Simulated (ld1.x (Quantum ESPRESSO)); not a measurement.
**Scattering properties, PAW potential for Ho**

ld1.x (Quantum ESPRESSO) 7.5 input, shortened:

```
&input
   title='Ho', zed=67., rel=1, dft='PBESOL', iswitch=3,
   config='[Xe] 4f11 5d0.5 6s1.5 6p0'
 /
 &inputp
   pseudotype=3, lpaw=.true., tm=.true., lloc=-1, rcloc=0.80,
   nlcc=.true., new_core_ps=.true., rcore=0.75,
   which_augfun='BESSEL', rmatch_augfun=0.90
 /
8
5S  1  0   2.00   0.00  1.65  1.75  0.0
6S  2  0   1.50   0.00  1.65  1.75  0.0
5P  2  1   6.00   0.00  2.35  3.00  0.0
6P  3  1   0.00   0.00  2.35  3.00  0.0
5D  3  2   0.50   0.00  2.15  2.40  0.0
5D  3  2   0.00   2.95  2.15  2.40  0.0
4F  4  3  11.00   0.00  0.80  1.05  0.0
4F  4  3   0.00   0.55  0.80  1.05  0.0
 &test
   configts(1)='4f11 5s2 5p6 5d0.5 6s1.5 6p0'
 /
```

The phase is arctan(r·u′/u) with u = r·R(r), unwrapped; energies in Ry, scanned from -6 to 5 Ry. A pole is an energy at which the radial function vanishes at the test radius. The pseudo phase is shifted by a multiple of π to meet the all-electron one at the reference energy, and phase errors are pseudo minus all-electron; the curves can meet again beyond the range given. Levels narrower than the energy grid can be missing from the lists of poles.

```csv
channel,radius (bohr),reference energy (Ry),"poles, all-electron","poles, pseudo",unbroken range about the reference energy with phases within 0.05 rad,phase error 1 Ry above the reference energy (rad)
s,3.24,-0.27,"-3.66, 1.49","-3.66, 1.49",below 3.8,-0.000
p,3.24,-0.08,"-1.81, 2.62","-1.81, 3.85",-1.9 to 0.3,+0.323
d,3.24,-0.07,"0.51, 4.67","0.23, 2.66",-0.2 to 0.0,-0.193
f,3.24,-0.21,"-0.19, 2.94","-0.19, 2.93",the whole range,-0.000
```

The ghost test of this file was not conclusive. Its overlap operator is not positive definite in a basis up to 400 Ry (lowest eigenvalue s -0.14, p -1.99, d -0.32), so the file is unfit for use: the generalised eigenproblem breaks down once the basis is large enough, and its test numbers describe a broken file.

Phases in the s channel:

```tsv
E (Ry)	all-electron	pseudo
-6.00	1.436	1.436
-5.48	1.429	1.429
-4.96	1.420	1.420
-4.44	1.408	1.408
-3.92	1.383	1.383
-3.40	-1.741	-1.741
-2.88	-1.771	-1.771
-2.36	-1.802	-1.802
-1.84	-1.846	-1.846
-1.32	-1.925	-1.925
-0.80	-2.110	-2.110
-0.28	-2.871	-2.872
0.24	-4.229	-4.230
0.76	-4.560	-4.560
1.28	-4.681	-4.681
1.80	-4.753	-4.753
2.32	-4.814	-4.816
2.84	-4.887	-4.890
3.36	-5.007	-5.017
3.88	-5.343	-5.397
4.40	-6.741	-6.898
4.92	-7.481	-7.522
```

The run behind this took 4.1 s of wall time on one thread (processor not recorded).
